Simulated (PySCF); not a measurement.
## Core levels of SMILES C[O][GaH2], CH$_{5}$GaO

Molfile (atoms numbered from 1):
```
CH5GaO
     RDKit          3D

  8  7  0  0  0  0  0  0  0  0999 V2000
   -1.2070   -0.1390   -0.1669 C   0  0  0  0  0  0  0  0  0  0  0  0
    0.0344   -0.7587   -0.0303 O   0  0  0  0  0  0  0  0  0  0  0  0
    1.5977    0.0678    0.1978 Ga  0  0  0  0  0  3  0  0  0  0  0  0
   -1.1761    0.9568   -0.0036 H   0  0  0  0  0  0  0  0  0  0  0  0
   -1.9267   -0.5620    0.5568 H   0  0  0  0  0  0  0  0  0  0  0  0
   -1.6215   -0.3108   -1.1773 H   0  0  0  0  0  0  0  0  0  0  0  0
    2.8069   -0.9064    0.3106 H   0  0  0  0  0  0  0  0  0  0  0  0
    1.5469    1.6328    0.2605 H   0  0  0  0  0  0  0  0  0  0  0  0
  1  2  1  0
  2  3  1  0
  1  4  1  0
  1  5  1  0
  1  6  1  0
  3  7  1  0
  3  8  1  0
M  END
```

Calculated values (PySCF 2.14.0): core levels, PBE0/pcJ-1 (dyall-v2z on Ga), gas phase, finite nuclei, PBE0-D3(BJ)/def2-SVP geometry.

Spinor energies are not binding energies: they lack relaxation and carry the functional's self-interaction error, while the splittings of deep shells compare well with spectra.

Q: List the spinor energies −ε of Ga3 between 25 eV and 9 keV with their spin–orbit splittings (two-component X2C with spin–orbit coupling (screened-nuclear two-electron part)).

A: 
```
shell  −ε (eV)  splitting (eV)
   2s   1281.3                
2p1/2   1132.8           27.55
2p3/2   1105.2                
   3s   156.07                
3p1/2   107.67            3.69
3p3/2   103.98
```

Q: What binding energies does ΔSCF with one localised hole give?

A: 
| atom | line | binding energy (eV) | −ε less binding energy (eV) | partner line (eV) |
| --- | --- | --- | --- | --- |
| Ga3 | 2p3/2 | 1121.15 | -15.92 | 2p1/2 1148.71 |

−ε falls short of the binding energy where the functional's self-interaction lifts the orbital by more than relaxation lowers the ion. The partner line adds the orbital splitting. Absolute values are off by a few eV, shifts between compounds are better.

The PySCF run behind this (8 atoms in its input) needed 30 s of wall time on one thread of Arm Neoverse V2, with a peak memory of 0.93 GiB. The host was shared, so the time is rough.
